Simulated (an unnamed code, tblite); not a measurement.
Cost and result up the ladder for C₁₄H₂₀, a nanocrystal cut from cubic diamond (34 atoms). Charge 0, multiplicity 1. Geometry: PBE-D4/def2-SVP.

```xyz
34

C    -0.899   -2.135    0.070
C     2.048    1.110   -0.077
C     0.617   -0.480    1.252
C     0.553   -0.536   -1.260
C    -1.968   -0.253   -1.199
C    -0.453    1.405   -0.020
C    -1.903   -0.197    1.309
C     1.903    0.197   -1.309
C     0.453   -1.405    0.019
C    -2.048   -1.110    0.077
C     1.968    0.253    1.199
C     0.899    2.135   -0.070
C    -0.553    0.536    1.260
C    -0.617    0.480   -1.252
H    -0.950   -2.774    0.979
H    -0.996   -2.814   -0.805
H     3.024    1.639   -0.114
H     0.563   -1.099    2.176
H     0.452   -1.195   -2.151
H    -2.086   -0.894   -2.099
H    -2.800    0.484   -1.218
H    -1.280    2.149   -0.015
H    -1.974   -0.798    2.242
H    -2.734    0.541    1.338
H     2.734   -0.541   -1.339
H     1.974    0.798   -2.242
H     1.280   -2.149    0.015
H    -3.024   -1.639    0.114
H     2.800   -0.484    1.219
H     2.085    0.894    2.099
H     0.996    2.813    0.805
H     0.950    2.774   -0.979
H    -0.452    1.195    2.151
H    -0.563    1.099   -2.176
```

The unnamed code on 2 threads of AMD EPYC 7R13 on a shared host and a share (18 GiB) of an NVIDIA H100 80GB HBM3; xTB runs through tblite. Times are rough, summed over both states, and most runs start from the orbitals of an earlier one. PBE0-D4/def2-TZVP serves as the yardstick here, not as an exact answer. The other state is a triplet.

The xTB rows come from tblite. Single mean-field runs in def2-TZVP are fitted with def2-universal-jkfit. HOMO above LUMO, or a gap near zero within one spin, warns that the state may not be the lowest or that an electron is smeared out.

xTB has no spin-polarisation term.

```json
{"level": "GFN2-xTB", "functions": "76", "wall time": "–", "vertical triplet (eV)": "11.42", "difference from PBE0-D4/def2-TZVP (eV)": "4.33", "remarks": "–"}
{"level": "GFN1-xTB", "functions": "96", "wall time": "–", "vertical triplet (eV)": "8.70", "difference from PBE0-D4/def2-TZVP (eV)": "1.61", "remarks": "–"}
{"level": "PBE-D4/def2-TZVP", "functions": "554", "wall time": "26 s", "vertical triplet (eV)": "6.22", "difference from PBE0-D4/def2-TZVP (eV)": "-0.86", "remarks": "gap within one spin near zero (triplet)"}
{"level": "PBE0-D4/def2-TZVP (with forces)", "functions": "554", "wall time": "47 s", "vertical triplet (eV)": "7.09", "difference from PBE0-D4/def2-TZVP (eV)": "0.00", "remarks": "–"}
```
